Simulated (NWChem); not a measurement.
|  | SMILES | formula | geometry optimised at |
|---|---|---|---|
| A | [GeH3][SnH3] | SnGeH6 | PBE0/def2-SVP |
| B | O=[Si]=O | SiO2 | PBE0/def2-SVP |
| C | [Hf](=[O])=[O] | HfO2 | PBE0/def2-SVP |
| D | [GeH3][CH3] | CH6Ge | PBE0/def2-SVP |

Problem. Rank by static isotropic polarisability, lowest first, as NWChem gives it at CAM-B3LYP/def2-SVPD; def2 core potentials past Kr.

Solution. B (29.2 bohr³), C (42.0 bohr³), D (46.8 bohr³), A (80.5 bohr³)
